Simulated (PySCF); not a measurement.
A series of derivatives of N[SiH2][SiH3]

Parent skeleton `[NH2:1][SiH2:2][SiH3:3]`; one hydrogen on atom 2 is replaced by X. Hydrogens on one atom are averaged.

Calculated, not measured (PySCF 2.14): PBE0-D3(BJ)/def2-SVP geometry, shieldings: GIAO PBE0/pcSseg-1. Averaged over atoms made equivalent by symmetry, fast rotation or ring inversion, non-relativistic Hamiltonian, one conformer, no solvent.

δ = σ(ref) − σ, references computed at the same level: 15N (σ = 265.67 ppm) vs NH3; 29Si (σ = 351.99 ppm), 1H (σ = 31.27 ppm) against TMS.

Parent (X = H): N1 -1.5, Si2 -49.4, Si3 -107.6, H(Si2) 4.96, H(Si3) 3.47 ppm. Effects are Δδ = δ(X) − δ(H), positive for deshielding.

Question: Give Δδ (ppm) for X = B(OMe)2, Ph, BH2, 4-pyridyl, CN.

Answer: 
```tsv
X	SMILES	N1	Si2	Si3	H(Si2)	H(Si3)
B(OMe)2	COB(OC)[Si@H](N)[SiH3]	-7.3	-14.4	-3.2	+0.26	-0.10
Ph	N[Si@@H]([SiH3])c1ccccc1	+12.2	+22.3	+4.0	+0.66	-0.07
BH2	B[Si@@H](N)[SiH3]	+2.3	+9.7	-4.5	+0.70	-0.03
4-pyridyl	N[Si@@H]([SiH3])c1ccncc1	+10.5	+20.7	+4.5	+0.60	-0.02
CN	N#C[Si@H](N)[SiH3]	+15.0	-12.2	+7.4	-0.13	+0.21
```

Question: Which position responds most, and to which substituents?

Answer: Si2: from -14.4 ppm with B(OMe)2 to +22.3 ppm with Ph.

Experimental scales use liquid or dissolved standards, which lie at an offset from isolated NH3 (liquid NH3: subtract about 20 ppm).

Cost: 6 timed runs behind this (PBE0/pcSseg-1 NMR shielding; inputs of 10 to 20 atoms) took 5 to 90 s of wall time each (median 19 s), on one thread of various AMD EPYC, Arm Neoverse and Intel Xeon processors (where recorded). Some hosts were shared, so the times are rough.
